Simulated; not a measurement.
A set of 12 reactions (ligand exchange), with CCSD(T)/CBS values in kJ/mol:

```tsv
reaction	ΔE
`CC[Se][SiH2]C` + `OB(O)[TeH]` → `C[SiH2][Te]B(O)O` + `CC[SeH]`	-7.9
`[CH3][AlH][SiH2][SeH]` + H₂S → `[CH3][AlH][SiH2]S` + H₂Se	9.5
`OB(O)c1ccc[nH]1` + `OB(O)O` → `OB(O)OB(O)O` + `c1cc[nH]c1`	-72.2
`Cl[SiH2][O][GeH3]` + H–F → `F[SiH2][O][GeH3]` + HCl	-41.6
`OB(S)[SiH2][SiH3]` + `B[SeH]` → `B[Se][SiH2][SiH3]` + `OBS`	-72.0
`F[SiH2]B[SiH3]` + `O[SiH3]` → `[SiH3]BO[SiH3]` + `F[SiH3]`	-149.5
`C[SiH2]B(O)Cl` + NH₃ → `N[SiH2]B(O)Cl` + CH₄	-49.5
`C[S][Al]([CH3])[Cl]` + H–F → `C[S][Al]([F])[Cl]` + CH₄	-174.1
`O[Si]([SiH3])(S)Cl` + CH₃OH → `CO[Si](O)([SiH3])Cl` + H₂S	-50.0
`B[SiH2]C(B)F` + `CC=N` → `BN=CC` + `B[SiH2]CF`	-97.0
`O[SiH](O)N[SiH](F)F` + `C=N` → `C=N[SiH](F)F` + `N[SiH](O)O`	31.7
`C[CH2][SnH3]` + `OCF` → `FC[O][SnH3]` + `CC`	-49.0
```

Computed with an electronic-structure code on PBE0-D4/def2-TZVP structures; ΔE is electronic, products minus reactants. CCSD(T)/CBS adds triple-zeta CCSD(T) − MP2 to the extrapolated MP2 energy (def2 sets, frozen cores). This one scheme is used for every species. DFT in def2-TZVPP. B3LYP here is the variant with VWN-RPA as its local correlation; programs differ in this. def2 core potentials past Kr. For Ge, Se, Sn, Te outer-core shells are correlated without core-valence functions, which leaves a few kJ/mol of doubt a bond. Scalar relativity is left out up to krypton. Each species was taken in one conformer, which may not be the lowest. Close contacts that the SMILES don't draw, and that count in the energies: F···B 1.87 Å in `B[SiH2]C(B)F`.

Task: Give the mean, mean absolute and largest difference (level minus CCSD(T)/CBS, kJ/mol) for: PBE-D4, PBE0-D4, B3LYP-D4, ωB97M-V, B2PLYP, PBE, PBE0, B3LYP, HF/def2-TZVPP, MP2/def2-TZVPP, SCS-MP2/def2-TZVPP, CCSD(T)/def2-TZVPP, HF/def2-QZVPP, MP2/CBS(def2). (Estimate.)

Result: the program gave:
```tsv
level	mean	mean absolute	largest
PBE-D4	5.6	6.6	12.9
PBE0-D4	4.0	4.7	9.6
B3LYP-D4	-2.9	4.1	-13.4
ωB97M-V	-0.5	2.0	6.3
B2PLYP	-4.5	4.9	-11.1
PBE	4.1	6.0	13.6
PBE0	2.6	4.5	10.3
B3LYP	-5.5	6.7	-20.4
HF/def2-TZVPP	-13.5	13.5	-40.2
MP2/def2-TZVPP	-0.5	2.7	-8.9
SCS-MP2/def2-TZVPP	-3.4	3.7	-10.7
CCSD(T)/def2-TZVPP	-0.2	2.2	4.7
HF/def2-QZVPP	-14.4	14.4	-40.9
MP2/CBS(def2)	-0.4	3.4	-9.2
```

The largest T1 diagnostic in the set is 0.015, for `BN=CC` (customary mark 0.02).

CCSD(T)/CBS is a level of theory with its own doubt, and the functionals carry their triple-zeta basis error, so these figures describe this set and don't rank the functionals.

Wall times of runs on species here (2 to 15 atoms): PBE-D4/def2-TZVPP single point (45 runs), 0.2 to 7.5 s each on 2 to 4 threads, plus one NVIDIA H100 GPU for 5 of the runs; B97M-V/def2-TZVPP single point (34 runs), 0.45 to 16 s each on 2 to 4 threads; CCSD(T)/def2-TZVPP single point (45 runs), 0.25 s to 9.7 min each on 2 to 4 threads, plus one NVIDIA H100 GPU for 8 of the runs; PBE0-D4/def2-TZVP vibrational analysis (34 runs), 1.2 s to 7.6 min each on 2 to 4 threads. They ran on various AMD EPYC, Arm Neoverse and Intel Xeon processors (where recorded). Some hosts and some GPUs were shared with other jobs. The program was a development build.
